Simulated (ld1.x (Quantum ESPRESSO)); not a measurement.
**LDA (PZ) RRKJ dataset for tellurium, scalar-relativistic all-electron reference.**

tellurium, norm-conserving RRKJ (Kleinman–Bylander form), made with ld1.x (Quantum ESPRESSO) 7.5 (LDA (PZ), scalar-relativistic). Core [Ar] 3d10 4s2, reference 4p6 4d10 5s1.5 5p4.5. Waves: 5s (bound): rc 1.55 bohr; 4d (bound): rc 0.85 bohr; 4p (bound): rc 1.40 bohr. Local part: the p channel. Core correction: Bessel-smoothed model core inside 0.85 bohr.

Occupied shells without a wave of their own: 5p. They enter only through the test configuration that unscreens the potential, and ld1.x also counts them in the model core charge.

All-electron outer shells of the reference configuration (LDA (PZ), scalar-relativistic, ld1.x):

| shell | level (eV) | outermost node (bohr) | outermost maximum (bohr) |
| --- | --- | --- | --- |
| 3d | -561.02 | – | 0.24 |
| 4s | -164.70 | 0.38 | 0.70 |
| 4p | -114.89 | 0.38 | 0.74 |
| 4d | -42.37 | 0.36 | 0.81 |
| 5s | -15.75 | 0.91 | 1.77 |
| 5p | -6.39 | 1.00 | 2.14 |

(1) Estimate the cutoffs (Ry, on a coarse ladder) from which the occupation-weighted sum of valence levels, in a spherical-Bessel basis at the reference potential, stays within 10 and 1 mRy of its value at 400 Ry.

(2) What does a ghost test show?

(3) Which valence shell sets the plane-wave cutoff?

(4) Tests: 4p6 4d10 5s2 5p4; 4p6 4d10 5s2 5p3; 4p6 4d10 5s2 5p2; 4p6 4d10 5s2 5p1; 4p6 4d10 5s1 5p4; 4p6 4d10 5s0 5p6; 4p6 4d10 5s2 5p0. Which has the largest error in its energy relative to the reference configuration, and how large is it?

## Answers

(1) 230 Ry and over 300 Ry.

(2) Ghost state, extra bound levels that the all-electron valence spectrum of the same l lacks: s at -108.5 eV. A true bound ghost makes a file unfit for plane-wave use.

(3) 4d: its level needs 230 Ry to come within 1 mRy, against 80 Ry for 4p.

(4) 4p6 4d10 5s2 5p0, with -9849 meV (all-electron minus pseudo) on +87.58 eV.

ld1.x takes every shell without a wave as core, so the model core holds the 5p electrons as well and exchange and correlation see them twice. This cancels in the reference configuration, but the file is broken for other ones, and its errors say nothing about a proper core correction.

Time and hardware: the calculation behind this took 2.7 s (wall time) on one thread (processor not recorded).
